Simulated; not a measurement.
Reactions of `F[SiH](Cl)S[SiH2]Cl`.

Gas-phase electronic energies from the program, PBE0-D4/def2-TZVP geometries. CCSD(T)/CBS adds triple-zeta CCSD(T) − MP2 to the extrapolated MP2 energy (def2 sets, frozen cores). This one scheme is used for every species, atoms too. Double bonds are as drawn, so ΔE can hold a change between cis and trans. DFT in def2-TZVPP. No spin–orbit coupling; open shells (•) take unrestricted orbitals. Spin–orbit coupling would lower the free atoms: a little for Cl, F, S, Si. Bonds to Br, Ge, Se are less sure, by a few kJ/mol each and by 10 to 20 or more in all where they break to atoms, as the def2 sets lack core-valence functions. Scalar relativity is left out up to krypton. Each species was taken in one conformer, which may not be the lowest.

```json
{"reaction": "`F[SiH](Cl)S[SiH2]Cl` + `F/C=C/Br` → `F[SiH2]S[SiH2]Cl` + `F/C=C(/Cl)Br`", "CCSD(T)/CBS(def2) (kcal/mol)": "41.9"}
{"reaction": "`F[SiH](Cl)S[SiH2]Cl` + `[CH3][Ge]1([NH2])[BH][O]1` → `C[Si@@H](Cl)S[Si@@H](F)Cl` + `[NH2][GeH]1[BH][O]1`", "CCSD(T)/CBS(def2) (kcal/mol)": "-4.5"}
{"reaction": "`F[SiH](Cl)S[SiH2]Cl` + H₂ → `F[SiH2]S[SiH2]Cl` + HCl", "CCSD(T)/CBS(def2) (kcal/mol)": "?"}
{"reaction": "`F[SiH](Cl)S[SiH2]Cl` + `OB1O[SiH2]1` → `O[SiH](F)S[SiH2]Cl` + `ClB1O[SiH2]1`", "CCSD(T)/CBS(def2) (kcal/mol)": "5.0"}
{"reaction": "`F[SiH](Cl)S[SiH2]Cl` + HCl → `Cl[SiH2]S[SiH](Cl)Cl` + H–F", "CCSD(T)/CBS(def2) (kcal/mol)": "9.8"}
{"reaction": "`F[SiH](Cl)S[SiH2]Cl` → 2 Cl• + F• + 3 H• + S• + 2 Si•", "CCSD(T)/CBS(def2) (kcal/mol)": "?"}
{"reaction": "`F[SiH](Cl)S[SiH2]Cl` + `N=C=O` → `O=C=N[SiH](F)Cl` + `S[SiH2]Cl`", "CCSD(T)/CBS(def2) (kcal/mol)": "-9.0"}
{"reaction": "`F[SiH](Cl)S[SiH2]Cl` + `C[SeH]` → `C[Se][SiH](F)Cl` + `S[SiH2]Cl`", "CCSD(T)/CBS(def2) (kcal/mol)": "-0.1"}
{"reaction": "`F[SiH](Cl)S[SiH2]Cl` + H₂ → `Cl[SiH2]S[SiH2]Cl` + H–F", "CCSD(T)/CBS(def2) (kcal/mol)": "27.8"}
{"reaction": "`F[SiH](Cl)S[SiH2]Cl` → `F[Si]Cl` + `S[SiH2]Cl`", "CCSD(T)/CBS(def2) (kcal/mol)": "?"}
```

Q: Fill in the missing values. (Estimate.)

A: Computed: `F[SiH](Cl)S[SiH2]Cl` + H₂ → `F[SiH2]S[SiH2]Cl` + HCl: +19.0 kcal/mol; `F[SiH](Cl)S[SiH2]Cl` → 2 Cl• + F• + 3 H• + S• + 2 Si•: +727.1 kcal/mol; `F[SiH](Cl)S[SiH2]Cl` → `F[Si]Cl` + `S[SiH2]Cl`: +50.5 kcal/mol.

Largest T1 diagnostic: 0.018, for `N=C=O`.

Wall-clock times of runs on species here (2 to 12 atoms): PBE0-D4/def2-TZVPP single point (21 runs), 0.05 to 8.5 s each on 2 to 4 threads, plus one NVIDIA H100 GPU for 4 of the runs; CCSD(T)/def2-TZVPP single point (21 runs), 0.1 s to 7.1 min each on 2 to 4 threads, plus one NVIDIA H100 GPU for 6 of the runs; PBE0-D4/def2-TZVP relaxation (21 runs), 0.15 to 99 s each on 2 to 4 threads, plus one NVIDIA H100 GPU for 6 of the runs; PBE0-D4/def2-TZVP vibrational analysis (14 runs), 0.15 s to 5.1 min each on 2 to 4 threads. They ran on various AMD EPYC, Arm Neoverse and Intel Xeon processors (where recorded). Some hosts and some GPUs were shared with other jobs. The program was a development build.
